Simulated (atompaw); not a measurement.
## Pseudopotential generation for americium: PAW (atompaw), LDA (PW92), scalar-relativistic.

americium, PAW, made with atompaw 4.2.0.5 (LDA (PW92), scalar-relativistic). Core [Xe] 4f14 5d10, reference 5f7 6s2 6p6 6d0 7s2 7p0. Waves: 6s (bound); 7s (bound); 6p (bound); 7p (bound, empty); 6d (bound, empty); 6d channel at 0.8 Ry; 5f (bound); 5f channel at 0.45 Ry. Local part: troulliermartins scheme with l = 4 at 0 Ry, radius 2.30 bohr. Core correction: smooth core density matched at 1.55 bohr. Augmentation charge: sinc compensation charge, radius 2.40 bohr; PAW radius 3.00 bohr; waves and projectors: bloechl.

Poles of the logarithmic derivatives, all-electron (AE) and pseudo (PS). s: poles at -3.7, 2.3 (AE) and -3.7, 1.0, 3.1 (PS) Ry. p: poles at -1.5, 4.1 (AE) and -1.5, 2.9 (PS) Ry. d: poles at 0.9 (AE) and 0.9 (PS) Ry. f: poles at -0.1, 3.9 (AE) and -0.1, 4.2 (PS) Ry. Test radius 3.01 bohr.

- Cutoffs needed: 45 Ry and 55 Ry (the cutoffs (Ry, on a coarse ladder) from which the occupation-weighted sum of valence levels, in a spherical-Bessel basis at the reference potential, stays within 10 and 1 mRy of its value at 400 Ry)
- Ghost test: no extra level below or beside the all-electron valence levels (s, p, d, f tested) (spherical-Bessel basis up to 400 Ry, 20 bohr box)
- Lowest eigenvalue of the overlap operator: 0.02 (d channel)
- Overlap eigenvalues printed by atompaw (projector basis): 0.0066, 0.0342, 0.142, 0.393, 1.35, 5.13, 7.24, 9.38
- Share of each valence orbital outside the PAW sphere: 6s 0 %, 7s 76 %, 6p 4 %, 7p 96 %, 6d 57 %, 5f 4 %

Run time: the atompaw run behind this took 11 s (wall time) on one thread (processor not recorded).
